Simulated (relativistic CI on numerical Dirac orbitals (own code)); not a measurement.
**Electric-dipole lines of Rf19+**

Calculated at this level of theory: Dirac-Coulomb-Breit CI, separate exchange-only KLI orbitals for each configuration, QED by a radiative potential, unscaled Slater integrals (own radial code, finite nucleus).

CI space (outside the closed core [Xe] 4f14 5d10): 5f5.6s2, 5f7, 5f6.6s, 5f4.6s2.6p, 5f5.6s.6p, 5f4.6s2.5g, 5f3.6s2.6p.7s, 5f3.6s2.7s2, 5f2.6s2.6p.7s2, 5f3.6s.6p.7s2, 5f2.6s2.5g.7s2. Double excitations out of closed p, d and f shells are left out; levels of such configurations are missing from the list, as are those of other unlisted configurations, and high levels can miss mixing partners.

| λ vac (Å) | Lower | Upper | A (s⁻¹) | E lower (eV) | E upper (eV) |
| --- | --- | --- | --- | --- | --- |
| 405.08 | 5f5.6s2 6H°_5/2 [1] | 5f6.6s 6D_5/2 [393] | 1.00e+07 | 0.0000 | 30.6076 |
| 417.36 | 5f5.6s2 6H°_5/2 [1] | 5f6.6s 4F_3/2 [382] | 3.50e+06 | 0.0000 | 29.7070 |
| 444.49 | 5f5.6s2 6H°_7/2 [2] | 5f6.6s 8F_5/2 [390] | 3.48e+06 | 2.4001 | 30.2936 |
| 444.72 | 5f5.6s2 6H°_5/2 [3] | 5f6.6s 6F_7/2 [399] | 3.77e+07 | 3.1321 | 31.0114 |
| 450.20 | 5f5.6s2 6H°_7/2 [2] | 5f6.6s 6H_9/2 [386] | 4.26e+07 | 2.4001 | 29.9397 |
| 451.25 | 5f5.6s2 6H°_5/2 [3] | 5f6.6s 6D_5/2 [393] | 8.22e+06 | 3.1321 | 30.6076 |
| 454.65 | 5f5.6s2 6F°_3/2 [4] | 5f6.6s 6D_5/2 [393] | 4.63e+06 | 3.3375 | 30.6076 |
| 455.29 | 5f5.6s2 6H°_7/2 [2] | 5f6.6s 6H_7/2 [380] | 5.56e+07 | 2.4001 | 29.6320 |
| 456.47 | 5f5.6s2 6H°_5/2 [3] | 5f6.6s 8F_5/2 [390] | 1.81e+07 | 3.1321 | 30.2936 |
| 458.43 | 5f5.6s2 6H°_9/2 [6] | 5f6.6s 6F_7/2 [399] | 2.39e+07 | 3.9659 | 31.0114 |
| 459.95 | 5f5.6s2 6F°_3/2 [4] | 5f6.6s 8F_5/2 [390] | 8.25e+06 | 3.3375 | 30.2936 |
| 460.77 | 5f5.6s2 6H°_7/2 [2] | 5f6.6s 6F_5/2 [376] | 4.90e+06 | 2.4001 | 29.3083 |
| 464.17 | 5f5.6s2 6H°_9/2 [6] | 5f6.6s 6L_11/2 [395] | 2.81e+07 | 3.9659 | 30.6768 |
| 466.55 | 5f5.6s2 6H°_5/2 [3] | 5f6.6s 4F_3/2 [382] | 1.52e+07 | 3.1321 | 29.7070 |
| 470.18 | 5f5.6s2 6F°_3/2 [4] | 5f6.6s 4F_3/2 [382] | 7.42e+06 | 3.3375 | 29.7070 |
| 474.49 | 5f5.6s2 6F°_7/2 [8] | 5f6.6s 6F_7/2 [399] | 1.49e+07 | 4.8814 | 31.0114 |
| 477.34 | 5f5.6s2 6H°_9/2 [6] | 5f6.6s 6H_9/2 [386] | 1.84e+07 | 3.9659 | 29.9397 |
| 480.06 | 5f5.6s2 6H°_11/2 [7] | 5f6.6s 6L_11/2 [395] | 7.95e+06 | 4.8500 | 30.6768 |
| 487.60 | 5f5.6s2 6F°_3/2 [4] | 5f6.6s 4D_1/2 [369] | 9.90e+06 | 3.3375 | 28.7649 |
| 491.57 | 5f5.6s2 6F°_3/2 [4] | 5f5.6s.6p 8I_5/2 [364] | 3.89e+06 | 3.3375 | 28.5598 |
| 494.25 | 5f5.6s2 6F°_9/2 [11] | 5f6.6s 6F_7/2 [399] | 7.49e+06 | 5.9262 | 31.0114 |
| 504.00 | 5f5.6s2 6F°_5/2 [12] | 5f6.6s 6F_7/2 [399] | 7.53e+06 | 6.4116 | 31.0114 |
| 505.88 | 5f5.6s2 6F°_1/2 [5] | 5f6.6s 6F_3/2 [363] | 4.01e+06 | 3.7567 | 28.2654 |
| 517.49 | 5f5.6s2 6H°_5/2 [15] | 5f6.6s 6F_7/2 [399] | 3.18e+06 | 7.0526 | 31.0114 |
| 519.05 | 5f5.6s2 6H°_7/2 [2] | 5f6.6s 8F_9/2 [332] | 1.75e+06 | 2.4001 | 26.2867 |
| 533.94 | 5f5.6s2 6F°_5/2 [12] | 5f6.6s 6H_7/2 [380] | 3.40e+06 | 6.4116 | 29.6320 |
| 534.47 | 5f5.6s2 4I°_13/2 [10] | 5f6.6s 6L_11/2 [365] | 2.15e+06 | 5.3804 | 28.5779 |
| 534.75 | 5f5.6s2 4L°_13/2 [20] | 5f6.6s 6L_15/2 [396] | 3.05e+06 | 7.6298 | 30.8155 |
| 541.49 | 5f5.6s2 6F°_5/2 [12] | 5f6.6s 6F_5/2 [376] | 5.21e+06 | 6.4116 | 29.3083 |
| 543.10 | 5f5.6s2 6H°_9/2 [6] | 5f6.6s 8F_11/2 [342] | 2.05e+06 | 3.9659 | 26.7950 |
| 549.60 | 5f5.6s2 6P°_3/2 [21] | 5f6.6s 8F_5/2 [390] | 6.25e+06 | 7.7347 | 30.2936 |
| 556.48 | 5f5.6s2 2G°_7/2 [25] | 5f6.6s 6F_7/2 [399] | 3.75e+06 | 8.7313 | 31.0114 |
| 565.64 | 5f5.6s2 4K°_11/2 [19] | 5f6.6s 6L_13/2 [377] | 1.79e+06 | 7.4928 | 29.4120 |
| 569.20 | 5f5.6s2 4L°_13/2 [20] | 5f6.6s 6L_13/2 [377] | 2.41e+06 | 7.6298 | 29.4120 |
| 576.89 | 5f5.6s2 4L°_15/2 [29] | 5f6.6s 6L_15/2 [396] | 2.92e+06 | 9.3237 | 30.8155 |
| 576.94 | 5f5.6s2 6H°_5/2 [3] | 5f6.6s 8F_5/2 [301] | 2.90e+06 | 3.1321 | 24.6220 |
| 588.02 | 5f5.6s2 4K°_11/2 [19] | 5f6.6s 6L_11/2 [365] | 3.16e+06 | 7.4928 | 28.5779 |
| 591.86 | 5f5.6s2 4L°_13/2 [20] | 5f6.6s 6L_11/2 [365] | 3.51e+06 | 7.6298 | 28.5779 |
| 594.11 | 5f5.6s2 6F°_9/2 [11] | 5f6.6s 8F_11/2 [342] | 4.01e+06 | 5.9262 | 26.7950 |
| 599.82 | 5f5.6s2 6F°_7/2 [8] | 5f6.6s 8F_7/2 [318] | 2.78e+06 | 4.8814 | 25.5516 |
| 606.48 | 5f5.6s2 4F°_5/2 [34] | 5f6.6s 8F_5/2 [390] | 8.03e+06 | 9.8503 | 30.2936 |
| 609.17 | 5f5.6s2 4P°_3/2 [36] | 5f6.6s 8F_5/2 [390] | 6.35e+06 | 9.9404 | 30.2936 |
| 617.75 | 5f5.6s2 6F°_3/2 [4] | 5f6.6s 8F_3/2 [277] | 4.95e+06 | 3.3375 | 23.4078 |
| 636.94 | 5f5.6s2 4K°_11/2 [19] | 5f6.6s 8F_13/2 [345] | 3.63e+06 | 7.4928 | 26.9583 |
| 644.24 | 5f4.6s2.6p 6K°_11/2 [39] | 5f6.6s 6L_13/2 [377] | 2.58e+06 | 10.1671 | 29.4120 |

Terms are leading LS components. Brackets give the number of a level in order of energy, since labels repeat. The list gives strong lines, with weight on those to low levels, without lines whose two gauges differ by over a factor of 2.5, among the lowest 400 of 6777 levels, so that lines to higher ones, which can be the strongest, are missing. Levels whose partners in the same complex of configurations lie outside the list can be far off, and so can their lines. Rates are taken at the computed energies, electric ones in the length gauge.

At this charge transitions that keep the count of f electrons are usually good to a few per cent. Terms inside the open d or f shell come out 10 to 20 % too wide with unscaled integrals. Levels that differ in their count of f electrons can be misplaced by several ten thousand cm⁻¹, since the correlation energy of f electrons is missing or only estimated; rates across such gaps can be off by orders of magnitude.

LS names give the leading component of a level, which can be under half, so a name can repeat, a term be missing and a line seem to break the LS rules.

The run behind this took 12 s of wall time on one thread of Arm Neoverse N1. The host was shared, so the time is rough.
